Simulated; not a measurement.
Polarisabilities and homonuclear dispersion coefficients (atomic units). Calculated with a radial shooting solver on a logarithmic mesh with Libxc functionals: non-relativistic Kohn-Sham, LB94 model potential, spin-polarised, spherical densities, point nucleus; open shells are filled with parallel spins first (spin-orbit coupling, left out, can overturn this in heavy ions). Response by self-consistent Sternheimer equations with the Hartree and adiabatic LDA kernel. For heavy and open-shell atoms this level of theory can miss by tens of per cent. "Uncoupled" leaves out the induced potential. Quadrupole and octupole values are given only where no p, d or f shell is open. The Sternheimer factor gamma scales a distant field gradient at the nucleus by 1 - gamma.

species      configuration  alpha1 (bohr^3)  alpha1, uncoupled  alpha2 (bohr^5)  alpha3 (bohr^7)     C6       C8  Sternheimer gamma  recommended alpha1
Rn+               [Hg] 6p5            22.94              39.59                -                -  235.1        -                  -                   -
Lu       [Xe] 4f14 5d1 6s2            111.2              213.6                -                -   1463        -                  -           137 +/- 7
Sb2+     [Kr] 4d10 5s2 5p1            15.20              27.37                -                -  92.47        -                  -                   -
Fr                [Rn] 7s1            323.8              403.4            23460           321500   5246  1050000                204       317.8 +/- 2.4
At                [Hg] 6p5            38.56              64.91                -                -  474.8        -                  -            42 +/- 4
B+                [He] 2s2            10.93              21.33            29.61            178.4  28.86    540.6              0.584                   -

Recommended values: Schwerdtfeger and Nagle, table of static dipole polarisabilities (2023 update), measured or computed.

Beside tabulated values, note that relativity, absent from the non-relativistic runs, is large for the heavy elements.

Timing: 6 timed runs behind this needed 0.19 to 2.4 s of wall time each (median 2.2 s), on one thread (processor not recorded).
